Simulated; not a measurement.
The gradient vanishes at this geometry of WCl5.

```xyz
6

W     -0.0040     0.0332     0.0196
Cl     1.8476    -0.4551    -1.1764
Cl     0.9497    -0.9901     1.8786
Cl    -0.9506     0.9954    -1.8754
Cl    -1.6165    -1.5466     0.0007
Cl    -0.2261     1.9632     1.1529
```
Charge 0, spin multiplicity 2.

**Question.** Is this stationary point a minimum or a saddle point for PBE/def2-TZVP with def2 ECPs, unrestricted? Give the evidence from the Hessian.

**Answer.** Minimum. Modes (cm⁻¹): 40, 62, 104, 135, 160, 160, 178, 327, 352, 383, 396, 406. No other multiplicity that converged ends lower. At this point <S²> = 0.75. Spin–orbit coupling is left out, which matters for heavy atoms.
